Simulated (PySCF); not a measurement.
# SiAsH5O3

SiAsH5O3 is a small molecule, neutral, singlet. The structure, one conformer, was relaxed in the gas phase by PBE0-D3(BJ)/def2-SVP. No frequency run checks that it is a minimum.

SMILES: O[Si](O)(O)[AsH2]

Coordinates in Å:
```
O1     -0.543    1.650   -0.522
Si2     0.140    0.153   -0.288
O3      0.652   -0.588   -1.673
O4      1.480    0.451    0.634
As5    -1.487   -1.311    0.574
H6     -1.395    1.674   -0.966
H7      1.502   -0.284   -2.010
H8      1.415    1.207    1.225
H9     -1.435   -0.632    1.939
H10    -0.433   -2.338    0.966
```

Shieldings: GIAO PBE0/pcSseg-2. Shifts are against computed references at the same level: H TMS (σ 31.24 ppm), Si TMS (σ 341.3 ppm). Core levels by delta-SCF with SCAN, pcX-2 on the ionised atom and pcseg-1 elsewhere, spin-free X2C (2p3/2 is the spin-free 2p value less a third of a first-order spin-orbit splitting); from the vacuum level, for chosen atoms.

(1) Give the shieldings and core levels atom by atom.

(2) By CAM-B3LYP/def2-SVPD (TDDFT singlets, Tamm-Dancoff triplets, ionisation by delta-SCF), where does absorption start, and what does vertical ionisation take?

Answers

(1) 
```tsv
atoms	bonded to	σ (ppm)	δ (ppm)	core level (eV)
O1	1 Si + 1 H	235.2	-	1s 538.71
Si2	1 As + 3 O	360.8	-19.5	2p3/2 108.02
O3	1 Si + 1 H	252.4	-	1s 538.69
O4	1 Si + 1 H	253.2	-	1s 538.69
As5	1 Si + 2 H	1950.2	-	-
H6	1 O	29.22	2.02	-
H7	1 O	29.18	2.07	-
H8	1 O	29.25	1.99	-
H9	1 As	29.52	1.72	-
H10	1 As	29.09	2.16	-
```

Values are those of this one static structure; atoms that internal rotation interchanges would show their mean in an NMR spectrum.

(2) The lowest singlet lies at 6.25 eV (f 0.053), the strongest of the first 6 at 7.16 eV (f 0.274), the lowest triplet at 5.65 eV; vertical ionisation takes 9.70 eV.

Shieldings and excitations lack spin-orbit coupling, which matters at and next to atoms heavier than Zn.

Run times: 3 timed runs behind this (inputs of 10 atoms) took 28 to 62 s of wall time each, on one thread of Intel Xeon Platinum 8259CL. Of these: TDDFT CAM-B3LYP/def2-SVPD, 47 s; PBE0/pcSseg-2 NMR shielding, 62 s. The times give a sense of scale, and aren't a controlled comparison. The hosts were shared with other jobs.
